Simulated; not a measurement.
The numbers below are computed, except where a source is named.
Og, 118 electrons, occupied as [Rn] 5f14 6d10 7s1.5 7p6 7d0.5 (fractional occupations, a model configuration).

Code: a radial shooting solver on a logarithmic mesh with Libxc functionals. Model: Dirac Kohn-Sham, exchange-only B88, spin-unpolarised, spherical densities, finite nucleus; open shells are shared between the two j in proportion to 2j + 1; Fermi nuclear charge, rms radius 6.14 fm (estimated from 0.836 A^(1/3) + 0.57 fm).

Energy parts (hartree):
total: -54837.2904
kinetic: 83822.2656
electron-nucleus: -156954.1532
Hartree: 19075.3768
exchange: -780.7796

Orbitals (lengths in bohr, moments of r in powers of bohr):
| orbital | occ. | eigenvalue (hartree) | <r> |
|---|---|---|---|
| 1s1/2 | 2 | -8142.582 | 0.008826 |
| 2s1/2 | 2 | -1700.715 | 0.03612 |
| 2p1/2 | 2 | -1668.349 | 0.02737 |
| 2p3/2 | 4 | -1125.282 | 0.04195 |
| 3s1/2 | 2 | -461.9102 | 0.09677 |
| 3p1/2 | 2 | -443.8129 | 0.08866 |
| 3p3/2 | 4 | -311.2642 | 0.1147 |
| 3d3/2 | 4 | -280.6656 | 0.09740 |
| 3d5/2 | 6 | -259.7261 | 0.1042 |
| 4s1/2 | 2 | -136.0165 | 0.2079 |
| 4p1/2 | 2 | -126.6226 | 0.2024 |
| 4p3/2 | 4 | -88.17966 | 0.2492 |
| 4d3/2 | 4 | -73.10429 | 0.2400 |
| 4d5/2 | 6 | -67.30399 | 0.2518 |
| 4f5/2 | 6 | -47.61095 | 0.2306 |
| 4f7/2 | 8 | -45.87509 | 0.2361 |
| 5s1/2 | 2 | -37.64426 | 0.4077 |
| 5p1/2 | 2 | -33.24110 | 0.4111 |
| 5p3/2 | 4 | -21.79200 | 0.4998 |
| 5d3/2 | 4 | -15.26087 | 0.5220 |
| 5d5/2 | 6 | -13.71222 | 0.5468 |
| 5f5/2 | 6 | -5.87258 | 0.6062 |
| 5f7/2 | 8 | -5.51262 | 0.6203 |
| 6s1/2 | 2 | -8.12129 | 0.8060 |
| 6p1/2 | 2 | -6.38804 | 0.8450 |
| 6p3/2 | 4 | -3.65116 | 1.055 |
| 6d3/2 | 4 | -1.53875 | 1.259 |
| 6d5/2 | 6 | -1.28173 | 1.339 |
| 7s1/2 | 1.5 | -1.08030 | 1.796 |
| 7p1/2 | 2 | -0.61970 | 2.062 |
| 7p3/2 | 4 | -0.26547 | 2.871 |
| 7d3/2 | 0.2 | -0.00969 | 12.93 |
| 7d5/2 | 0.3 | -0.00873 | 14.41 |

The highest occupied level is 7d5/2 at -0.238 eV. The density falls to 0.001 e/bohr^3 at r = 4.79 bohr. The electron density at the nucleus is 6.104e+07 e/bohr^3. Summed over all electrons, <r^2> = 212.3 bohr^2, which gives a Langevin (diamagnetic) susceptibility term of -168 x 10^-6 cm^3/mol.

Timing: the run behind this took 0.32 s of wall time on one thread (processor not recorded).
